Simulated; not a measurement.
Values are calculated unless marked as measured or tabulated.
All-electron atom: Ne4+ in [He] 2s1.75 2p2 3d0.25 (fractional occupations, a model configuration). Level of theory: Dirac Kohn-Sham, PBE, spin-unpolarised, spherical densities, finite nucleus; open shells fill j = l - 1/2 first; Fermi nuclear charge, rms radius 3.0055 fm (a radial shooting solver on a logarithmic mesh with Libxc functionals).

Normalised radial functions P(r) = r R(r) (large component), r in bohr:

r          3d3/2
0.005016  0.0000
0.00561   0.0000
0.006326  0.0000
0.007075  0.0000
0.007914  0.0000
0.008923  0.0000
0.009981  0.0000
0.01125   0.0000
0.01259   0.0000
0.01408   0.0000
0.01587   0.0000
0.01775   0.0000
0.01986   0.0000
0.02239   0.0001
0.02504   0.0001
0.02801   0.0001
0.03158   0.0002
0.03533   0.0002
0.03983   0.0003
0.04455   0.0004
0.04983   0.0006
0.05618   0.0008
0.06284   0.0011
0.07029   0.0015
0.07925   0.0021
0.08864   0.0029
0.09915   0.0039
0.1118    0.0054
0.125     0.0072
0.141     0.0099
0.1577    0.0132
0.1764    0.0176
0.1989    0.0237
0.2224    0.0312
0.2488    0.0407
0.2805    0.0538
0.3138    0.0694
0.3538    0.0902
0.3957    0.1144
0.4426    0.1437
0.499     0.1813
0.5582    0.2226
0.6243    0.2700
0.7039    0.3271
0.7873    0.3855
0.8806    0.4471
0.9929    0.5144
1.111     0.5753
1.252     0.6342
1.401     0.6787
1.567     0.7080
1.766     0.7173
1.976     0.7015
2.21      0.6609
2.491     0.5920
2.787     0.5092
3.117     0.4156
3.514     0.3129
3.931     0.2237
4.432     0.1432
4.957     0.0863
5.545     0.0472
6.252     0.0219
6.993     0.0095

3d3/2: eigenvalue -31.458 eV, 0 radial nodes, <r> = 2.07 bohr, 90 % of the charge inside 3.18 bohr.

Time and hardware: the run behind this took 0.05 s (wall time) on one thread of Intel Xeon Platinum 8559C. The host was shared with other jobs.
